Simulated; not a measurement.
Values are calculated unless marked as measured or tabulated.
All-electron atom: Cn in [Rn] 5f14 6d10 7s2 (a chosen configuration; the ground configuration is not known). Level of theory: scalar-relativistic Kohn-Sham, r2SCAN, spin-polarised, spherical densities, finite nucleus; meta-GGA in the generalised Kohn-Sham scheme; Fermi nuclear charge, rms radius 6.07 fm (estimated from 0.836 A^(1/3) + 0.57 fm) (a radial shooting solver on a logarithmic mesh with Libxc functionals).

Unscreened Slater integrals over Kohn-Sham orbitals (eV). They are taken over the spin-up orbitals.

| integral | value |
|---|---|
| F0(6d,6d) | 14.165 |
| F2(6d,6d) | 7.3965 |
| F4(6d,6d) | 4.9116 |
| F0(6d,7s) | 11.424 |
| G2(6d,7s) | 3.9878 |
| F0(6d,6p) | 16.521 |
| F2(6d,6p) | 7.9509 |
| G1(6d,6p) | 8.8625 |
| G3(6d,6p) | 5.5658 |
| F0(7s,7s) | 10.077 |
| F0(7s,6p) | 12.373 |
| G1(7s,6p) | 1.3602 |
| F0(6p,6p) | 20.909 |
| F2(6p,6p) | 11.442 |

Cost: the run behind this needed 0.34 s of wall time on one thread (processor not recorded).
